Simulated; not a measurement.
A search over several starts for the lowest SCF solution of V(OiPr)2(OMe)2 (C₈H₂₀O₄V) at the given spin, in a small basis.

```yaml
crystal:
  periodic: [false, false, false]
  atoms:
    - {symbol: C, position_ang: [0.586520, 0.377820, 2.361941]}
    - {symbol: C, position_ang: [0.586900, -0.288301, 3.736207]}
    - {symbol: C, position_ang: [0.427189, 1.897321, 2.428801]}
    - {symbol: C, position_ang: [1.596706, -0.820168, -2.061645]}
    - {symbol: C, position_ang: [2.294382, 0.539131, -2.132157]}
    - {symbol: C, position_ang: [0.572638, -1.016738, -3.182702]}
    - {symbol: C, position_ang: [-2.060694, 2.060337, -0.731821]}
    - {symbol: C, position_ang: [-2.217926, -2.615333, -0.089531]}
    - {symbol: O, position_ang: [-0.484317, -0.183564, 1.597542]}
    - {symbol: O, position_ang: [0.988096, -0.977084, -0.777502]}
    - {symbol: O, position_ang: [-0.847340, 1.346382, -0.803803]}
    - {symbol: O, position_ang: [-1.889045, -1.379109, -0.680205]}
    - {symbol: V, position_ang: [-0.552358, -0.306081, -0.178182]}
    - {symbol: H, position_ang: [1.549109, 0.138096, 1.846405]}
    - {symbol: H, position_ang: [-0.366107, -0.078822, 4.263815]}
    - {symbol: H, position_ang: [1.424124, 0.088935, 4.357624]}
    - {symbol: H, position_ang: [0.692744, -1.386249, 3.634186]}
    - {symbol: H, position_ang: [0.411238, 2.329123, 1.408039]}
    - {symbol: H, position_ang: [-0.525581, 2.160161, 2.933250]}
    - {symbol: H, position_ang: [1.261681, 2.360697, 2.993136]}
    - {symbol: H, position_ang: [2.363594, -1.627602, -2.134129]}
    - {symbol: H, position_ang: [1.545930, 1.352514, -2.033179]}
    - {symbol: H, position_ang: [2.828205, 0.664489, -3.096041]}
    - {symbol: H, position_ang: [3.031578, 0.640566, -1.311147]}
    - {symbol: H, position_ang: [0.049309, -1.987244, -3.074520]}
    - {symbol: H, position_ang: [-0.186980, -0.207159, -3.159200]}
    - {symbol: H, position_ang: [1.066917, -0.994393, -4.174864]}
    - {symbol: H, position_ang: [-2.944755, 1.390990, -0.844962]}
    - {symbol: H, position_ang: [-2.093927, 2.818209, -1.545755]}
    - {symbol: H, position_ang: [-2.151143, 2.596651, 0.241071]}
    - {symbol: H, position_ang: [-1.625415, -3.444790, -0.540511]}
    - {symbol: H, position_ang: [-3.295440, -2.834426, -0.260877]}
    - {symbol: H, position_ang: [-2.035852, -2.614359, 1.010696]}
basis:
  gaussian: {orbitals: def2-SVP, initial_orbitals: start.molden}
magnetization: {spin_polarized: true, initial_magnetization: 1}
hamiltonian: {xc: pbe0, dispersion: d4}
output: {orbitals: {seedname: orbitals}}
```

The file start.molden holds the orbitals of an earlier run on this structure, at another level or in another basis.

```sh
$ dft run in.yaml --threads 2 --pin off --events-out ev --progress --plain --max-ram 32768MiB --backend cuda --devices 0, --max-vram 18GiB
```

Shortened log:

```
Functional definition: PBE0
3081 factors; integrals over basis functions are off by at most 1.6e-3 eV
mean field evaluation 1: about -42460.5876 eV, gradient 8.3e0 eV
mean field evaluation 2: about -42460.9322 eV, gradient 3.9e-1 eV
mean field evaluation 4: about -42461.6859 eV, gradient 1.0e-2 eV
mean field evaluation 8: about -42461.6859 eV, gradient 6.4e-5 eV
mean field evaluation 16: about -42460.8698 eV, gradient 4.1e0 eV
mean field evaluation 32: about -42461.6859 eV, gradient 1.4e-3 eV
mean field -42461.68588220 eV, -1560.4381746065 hartree, gradient 3.6e-5 eV, S^2 0.759839; 3 other end points of the search recorded, 0 dependent functions left out
reference -42461.68594378 eV, -1560.4381768694 hartree; 62, 61 occupied and 237, 238 virtual orbitals, 3081 factors
Total energy: -42462.41359155 eV, -1560.4649174316 hartree
```

Run time 7 s (2 threads of AMD EPYC 7R13 on a shared host and a share (18 GiB) of an NVIDIA H100 80GB HBM3), peak host memory 1 GiB.
